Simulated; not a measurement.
Rn XLVIII, 39 electrons, occupied as [Kr] 4d3.

All-electron calculation, scalar-relativistic Kohn-Sham, PBEsol, spin-polarised, spherical densities, finite nucleus; open shells are filled with parallel spins first (spin-orbit coupling, left out, can overturn this in heavy ions); Fermi nuclear charge, rms radius 5.6915 fm. Program: a radial shooting solver on a logarithmic mesh with Libxc functionals.

Energy parts (hartree):
part                       energy
total                 -22010.5803
kinetic                25437.6422
electron-nucleus      -51665.2834
Hartree                 4535.7768
exchange-correlation    -318.7160

Orbitals (lengths in bohr, moments of r in powers of bohr):
orbital	occ.	eigenvalue (hartree)	<r^4>
1s up	1	-3706.519	2.787e-07
1s down	1	-3706.515	2.787e-07
2s up	1	-745.4117	0.00003926
2s down	1	-745.2570	0.00003926
2p up	3	-645.5238	0.00003363
2p down	3	-645.3926	0.00003362
3s up	1	-245.0539	0.001331
3s down	1	-244.9652	0.001328
3p up	3	-216.6407	0.001491
3p down	3	-216.5429	0.001487
3d up	5	-190.0946	0.001113
3d down	5	-189.9587	0.001111
4s up	1	-112.3530	0.01993
4s down	1	-111.9600	0.01997
4p up	3	-101.9195	0.02390
4p down	3	-101.5329	0.02397
4d up	3	-91.41772	0.02458
4d down	0	-91.03007	0.02468
5s up	0	-63.96566	0.1642
5s down	0	-63.78369	0.1653
5p up	0	-59.23167	0.1975
5p down	0	-59.06351	0.1988

The highest occupied level is 4d up at -2487.6 eV. The spin density at the nucleus is -67.43 e/bohr^3 (1s -8.00, 2s -55.82, 3s -14.00, 4s 10.38). The electron density at the nucleus is 4.091e+06 e/bohr^3 (large components only).

Run time: the run behind this took 0.18 s of wall time on one thread (processor not recorded).
